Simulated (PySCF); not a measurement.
The aim was a calculation of ClSi (SMILES [Si]Cl), doublet, at a GFN2-xTB geometry with DF-MP2/aug-cc-pVDZ run with PySCF.

PySCF was given this input:
```python
from pyscf import gto, scf, mp

mol = gto.Mole()
mol.atom = '''
    Si   -0.00000000   -0.00000000   -1.16386787
    Cl    0.00000000    0.00000000    0.95847942
'''
mol.basis = 'aug-cc-pvdz'
mol.spin = 1
mol.verbose = 3
mol.build()

mf = scf.UHF(mol)
mf = mf.density_fit(auxbasis='def2-universal-jkfit')
mf.kernel()

pt = mp.MP2(mf, frozen=[1, 2, 3, 4, 5, 6, 7, 8, 9, 10])
pt.kernel()
print('E(MP2) = %.10f' % pt.e_tot)
```

The log (banner, timings and long lists left out):

```
converged SCF energy = -748.430344895206  <S^2> = 0.7718682  2S+1 = 2.0217499
E(DFUMP2) = -748.601665213509  E_corr = -0.171320318302923
E(SCS-DFUMP2) = -748.596447637197  E_corr = -0.16610274199135
E(MP2) = -748.6016652135
```

### Question
Why isn't this the intended calculation, and what should change?

### Answer
The frozen orbitals were listed from 1, but PySCF counts from 0. The run ends without an error, but with the wrong result: -748.60167 Eh against -748.63748 Eh for the correct input (22.48 kcal/mol). Signs: MP2 correlation energy -0.1713 Eh in place of -0.2071 Eh. Mend: frozen=10.
```diff
-pt = mp.MP2(mf, frozen=[1, 2, 3, 4, 5, 6, 7, 8, 9, 10])
+pt = mp.MP2(mf, frozen=10)
 pt.kernel()
```
